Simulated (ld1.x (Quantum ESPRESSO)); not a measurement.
## Pseudopotential generation for Yb (Z = 70): ultrasoft, LDA (PZ), fully relativistic.

ld1.x (Quantum ESPRESSO) 7.5 was run on this input:

```
&input
   title='Yb', zed=70., rel=2, dft='PZ', iswitch=3,
   config='[Xe] 4f14 5d0 6s1.5 6p0', rel_dist='average',
   nld=7, rlderiv=3.65, eminld=-6.0, emaxld=5.0, deld=0.02
 /
 &inputp
   pseudotype=3, tm=.true., lloc=-1, rcloc=1.10,
   nlcc=.false.,
   which_augfun='PSQ', rmatch_augfun_nc=.true.,
   file_pseudopw='Yb.UPF', file_wfcaegen='ae.wfc', file_wfcncgen='nc.wfc', file_beta='beta', file_chi='chi', file_wfcusgen='us.wfc'
 /
8
5S  1  0   2.00   0.00  1.65  1.90  0.0
6S  2  0   1.50   0.00  1.65  1.90  0.0
5P  2  1   6.00   0.00  2.35  3.15  0.0
6P  3  1   0.00   0.00  2.35  3.15  0.0
5D  3  2   0.00   0.00  2.90  3.35  0.0
5D  3  2   0.00   0.30  2.90  3.35  0.0
4F  4  3  14.00   0.00  0.55  0.65  0.0
4F  4  3   0.00   0.05  0.55  0.65  0.0
 &test
   configts(1)='4f14 5s2 5p6 5d0 6s1.5 6p0'
 /
```

Command:

```bash
ld1.x < Yb.in > Yb.out
```

The program printed (shortened: banner, matrices, multipoles, cross overlaps and the repeated all-electron block are left out):

```
Program LD1 v.7.5
 classical turning point too close to mesh           4           3           3
 classical turning point too close to mesh           4           3          -4
     --------------------------- All-electron run ----------------------------

     Yb
     dirac relativistic calculation

     atomic number is 70.00
     dft =PZ   lsd =0 sic =0 latt =0  beta=0.20 tr2=1.0E-14
     Exchange-correlation= PZ
                           (   1   1   0   0   0   0   0)
     mesh =1269 r(mesh) =  99.63413 a.u. xmin = -7.00 dx = 0.01250
     1 Ry =  13.60569312 eV, c = 137.03599908

     n l j   nl                  e(Ry)          e(Ha)          e(eV)
     Spin orbit split results
     1 0 0.5 1S 1( 2.00)     -4492.1084     -2246.0542    -61118.2488
     2 0 0.5 2S 1( 2.00)      -760.9007      -380.4504    -10352.5819
     2 1 0.5 2P 1( 2.00)      -725.9719      -362.9860     -9877.3514
     2 1 1.5 2P 1( 4.00)      -649.0968      -324.5484     -8831.4124
     3 0 0.5 3S 1( 2.00)      -171.6433       -85.8217     -2335.3265
     3 1 0.5 3P 1( 2.00)      -156.2077       -78.1039     -2125.3142
     3 1 1.5 3P 1( 4.00)      -139.8958       -69.9479     -1903.3792
     4 0 0.5 4S 1( 2.00)       -33.9142       -16.9571      -461.4264
     4 1 0.5 4P 1( 2.00)       -27.6719       -13.8360      -376.4956
     4 1 1.5 4P 1( 4.00)       -23.9636       -11.9818      -326.0407
     3 2 1.5 3D 1( 4.00)      -113.5522       -56.7761     -1544.9558
     3 2 2.5 3D 1( 6.00)      -109.9853       -54.9926     -1496.4260
     5 0 0.5 5S 1( 2.00)        -4.2828        -2.1414       -58.2703
     5 1 0.5 5P 1( 2.00)        -2.5924        -1.2962       -35.2708
     5 1 1.5 5P 1( 4.00)        -2.1404        -1.0702       -29.1222
     4 2 1.5 4D 1( 4.00)       -13.6838        -6.8419      -186.1780
     4 2 2.5 4D 1( 6.00)       -13.0088        -6.5044      -176.9936
     4 3 2.5 4F 1( 6.00)        -0.5312        -0.2656        -7.2277
     4 3 3.5 4F 1( 8.00)        -0.4342        -0.2171        -5.9076
     5 2 1.5 5D 1( 0.00)        -0.2784        -0.1392        -3.7884
     5 2 2.5 5D 1( 0.00)        -0.2601        -0.1301        -3.5392
     6 0 0.5 6S 1( 1.50)        -0.4950        -0.2475        -6.7352
     6 1 0.5 6P 1( 0.00)        -0.2641        -0.1321        -3.5935
     6 1 1.5 6P 1( 0.00)        -0.2358        -0.1179        -3.2082
     Averaged results
     1 0     1S 1( 2.00)     -4492.1084     -2246.0542    -61118.2488
     2 0     2S 1( 2.00)      -760.9007      -380.4504    -10352.5819
     2 1     2P 1( 6.00)      -674.7219      -337.3609     -9180.0588
     3 0     3S 1( 2.00)      -171.6433       -85.8217     -2335.3265
     3 1     3P 1( 6.00)      -145.3331       -72.6665     -1977.3575
     4 0     4S 1( 2.00)       -33.9142       -16.9571      -461.4264
     4 1     4P 1( 6.00)       -25.1997       -12.5998      -342.8590
     3 2     3D 1(10.00)      -111.4120       -55.7060     -1515.8379
     5 0     5S 1( 2.00)        -4.2828        -2.1414       -58.2703
     5 1     5P 1( 6.00)        -2.2911        -1.1455       -31.1718
     4 2     4D 1(10.00)       -13.2788        -6.6394      -180.6673
     4 3     4F 1(14.00)        -0.4758        -0.2379        -6.4733
     5 2     5D 1( 0.00)        -0.2675        -0.1337        -3.6389
     6 0     6S 1( 1.50)        -0.4950        -0.2475        -6.7352
     6 1     6P 1( 0.00)        -0.2452        -0.1226        -3.3366

     final scf error:  8.0E-15 reached in  39 iterations

     Etot =  -28134.419682 Ry,  -14067.209841 Ha, -382788.280385 eV

     Ekin =   31254.650398 Ry,   15627.325199 Ha,  425241.181987 eV
     Encl =  -69873.608745 Ry,  -34936.804373 Ha, -950678.877982 eV
     Eh   =   11056.214700 Ry,    5528.107350 Ha,  150427.464307 eV
     Exc  =    -571.676035 Ry,    -285.838017 Ha,   -7778.048697 eV

     normalization and overlap integrals

     s(1S/1S) =  1.000000  <r> =   0.0197  <r2> =    0.0005  r(max) =   0.0125
     s(2S/2S) =  1.000000  <r> =   0.0828  <r2> =    0.0082  r(max) =   0.0708
     s(2P/2P) =  1.000000  <r> =   0.0687  <r2> =    0.0059  r(max) =   0.0531
     s(2P/2P) =  1.000000  <r> =   0.0762  <r2> =    0.0071  r(max) =   0.0594
     s(3S/3S) =  1.000000  <r> =   0.2165  <r2> =    0.0537  r(max) =   0.1997
     s(3P/3P) =  1.000000  <r> =   0.2062  <r2> =    0.0495  r(max) =   0.1876
     s(3P/3P) =  1.000000  <r> =   0.2203  <r2> =    0.0563  r(max) =   0.1997
     s(4S/4S) =  1.000000  <r> =   0.4880  <r2> =    0.2693  r(max) =   0.4557
     s(4P/4P) =  1.000000  <r> =   0.4957  <r2> =    0.2801  r(max) =   0.4557
     s(4P/4P) =  1.000000  <r> =   0.5284  <r2> =    0.3181  r(max) =   0.4851
     s(3D/3D) =  1.000000  <r> =   0.1936  <r2> =    0.0440  r(max) =   0.1575
     s(3D/3D) =  1.000000  <r> =   0.1979  <r2> =    0.0459  r(max) =   0.1615
     s(5S/5S) =  1.000000  <r> =   1.2086  <r2> =    1.6488  r(max) =   1.0661
     s(5P/5P) =  1.000000  <r> =   1.3681  <r2> =    2.1380  r(max) =   1.1636
     s(5P/5P) =  1.000000  <r> =   1.4893  <r2> =    2.5384  r(max) =   1.2542
     s(4D/4D) =  1.000000  <r> =   0.5536  <r2> =    0.3564  r(max) =   0.4851
     s(4D/4D) =  1.000000  <r> =   0.5652  <r2> =    0.3714  r(max) =   0.4973
     s(4F/4F) =  1.000000  <r> =   0.7761  <r2> =    0.8383  r(max) =   0.4790
     s(4F/4F) =  1.000000  <r> =   0.8006  <r2> =    0.9084  r(max) =   0.4851
     s(5D/5D) =  1.000000  <r> =   2.9913  <r2> =   11.1932  r(max) =   1.9917
     s(5D/5D) =  1.000000  <r> =   3.1307  <r2> =   12.2500  r(max) =   2.0678
     s(6S/6S) =  1.000000  <r> =   3.6671  <r2> =   15.2424  r(max) =   3.1237
     s(6P/6P) =  1.000000  <r> =   4.7636  <r2> =   25.8402  r(max) =   4.0613
     s(6P/6P) =  1.000000  <r> =   5.1063  <r2> =   29.6336  r(max) =   4.3776

     ------------------------ End of All-electron run ------------------------

     --------------------- Generating US pseudopotential ---------------------

      Generating local potential from pseudized AE potential:
      Matching radius rcloc =   1.1000

      Local pseudo, rcloc= 1.107 Estimated cut-off energy=    20.28 Ry

     Fully relativistic calculation: |psi|^2

     Wfc 5S LC norm =  0.99967493 SC norm =  0.00032507 missing  0.00000000

     Wfc 6S LC norm =  0.99996587 SC norm =  0.00003264 missing  0.00000149

     Wfc 5P LC norm =  0.99974770 SC norm =  0.00025230 missing  0.00000001

     Wfc 5P LC norm =  0.99978646 SC norm =  0.00021351 missing  0.00000003

     Wfc 6P LC norm =  0.99998032 SC norm =  0.00001951 missing  0.00000017

     Wfc 6P LC norm =  0.99998243 SC norm =  0.00001503 missing  0.00000254

     Wfc 5D LC norm =  0.99994484 SC norm =  0.00005513 missing  0.00000003

     Wfc 5D LC norm =  0.99995009 SC norm =  0.00004751 missing  0.00000240

     Wfc 4F LC norm =  0.99929122 SC norm =  0.00070878 missing  0.00000000

     Wfc 4F LC norm =  0.99931345 SC norm =  0.00068651 missing  0.00000004
      Wfc-us  5S rcutus= 1.918  Estimated cut-off energy=    14.86 Ry
      Wfc-us  6S rcutus= 1.918  Estimated cut-off energy=    29.86 Ry
      Wfc-us  5P rcutus= 3.163  Estimated cut-off energy=     9.05 Ry
      Wfc-us  5P rcutus= 3.163  Estimated cut-off energy=     8.90 Ry
      Wfc-us  6P rcutus= 3.163  Estimated cut-off energy=     7.06 Ry
      Wfc-us  6P rcutus= 3.163  Estimated cut-off energy=     6.89 Ry
      Wfc-us  5D rcutus= 3.325  Estimated cut-off energy=    10.35 Ry
      Wfc-us  5D rcutus= 3.325  Estimated cut-off energy=    10.31 Ry
      Wfc-us  5D rcutus= 3.325  Estimated cut-off energy=    17.06 Ry
      Wfc-us  5D rcutus= 3.325  Estimated cut-off energy=    16.33 Ry
      Wfc-us  4F rcutus= 0.655  Estimated cut-off energy=   361.13 Ry
      Wfc-us  4F rcutus= 0.655  Estimated cut-off energy=   360.83 Ry
      Wfc-us  4F rcutus= 0.655  Estimated cut-off energy=   363.05 Ry
      Wfc-us  4F rcutus= 0.655  Estimated cut-off energy=   362.39 Ry

     Q pseudized with Bessel functions
     Expected ecutrho=    2185.9888 due to l1=  3   l2=  3

     ------------------- End of pseudopotential generation -------------------

 classical turning point too close to mesh           4           3           3
 classical turning point too close to mesh           4           3          -4
     Computing logarithmic derivative in   3.65200

       Warning: n=3, l=1 expected 1 nodes, found 0
       Setting wfc to zero for this iteration
       (This warning will only be printed once per wavefunction)

     Computing logarithmic derivative in   3.65200
     Computing the partial wave expansion
     R is outside the sphere for l=    0 j= 0.50
     R is outside the sphere for l=    0 j= 0.50
     R is outside the sphere for l=    1 j= 0.50
     R is outside the sphere for l=    1 j= 0.50
     R is outside the sphere for l=    1 j= 1.50
     R is outside the sphere for l=    1 j= 1.50
     R is outside the sphere for l=    2 j= 1.50
     R is outside the sphere for l=    2 j= 1.50
     R is outside the sphere for l=    2 j= 2.50
     R is outside the sphere for l=    2 j= 2.50
     R is outside the sphere for l=    3 j= 2.50
     R is outside the sphere for l=    3 j= 2.50
     R is outside the sphere for l=    3 j= 3.50
     R is outside the sphere for l=    3 j= 3.50

     ---------------------- Testing the pseudopotential ----------------------

     Yb
     dirac relativistic calculation

     atomic number is 70.00   valence charge is 24.00
     dft =PZ   lsd =0 sic =0 latt =0  beta=0.20 tr2=1.0E-14
     mesh =1269 r(mesh) =  99.63413 xmin = -7.00 dx = 0.01250

     n l  j  nl             e AE (Ry)       e PS (Ry)    De AE-PS (Ry)
     4 3 2.5 4F   1( 6.00)       -0.53122       -0.53118       -0.00005
     4 3 3.5 4F   1( 8.00)       -0.43420       -0.43422        0.00002
     1 0 0.5 5S   1( 2.00)       -4.28279       -4.28279       -0.00000
     2 1 0.5 5P   1( 2.00)       -2.59235       -2.59235        0.00000
     2 1 1.5 5P   1( 4.00)       -2.14045       -2.14045        0.00000
     3 2 1.5 5D   1( 0.00)       -0.27844       -0.27844       -0.00000
     3 2 2.5 5D   1( 0.00)       -0.26013       -0.26013        0.00000
     2 0 0.5 6S   1( 1.50)       -0.49503       -0.49503       -0.00000
     3 1 0.5 6P   1( 0.00)       -0.26412       -0.20171       -0.06241  !
     3 1 1.5 6P   1( 0.00)       -0.23580       -0.23580        0.00000

     eps = 1.3E-15  iter = 13

     Etot =  -28134.419682 Ry,  -14067.209841 Ha, -382788.280385 eV
     Etotps =  -507.354585 Ry,    -253.677292 Ha,   -6902.910787 eV

     Ekin =     462.540177 Ry,     231.270088 Ha,    6293.179700 eV
     Encl =   -1343.795836 Ry,    -671.897918 Ha,  -18283.273763 eV
     Ehrt =     492.211125 Ry,     246.105563 Ha,    6696.873520 eV
     Ecxc =     -45.920844 Ry,     -22.960422 Ha,    -624.784910 eV
     Epseu=     -72.389207 Ry,     -36.194603 Ha,    -984.905334 eV

     ---------------------- End of pseudopotential test ----------------------
```

Generation and configuration tests took about 3.5 s on one core of a shared server CPU.
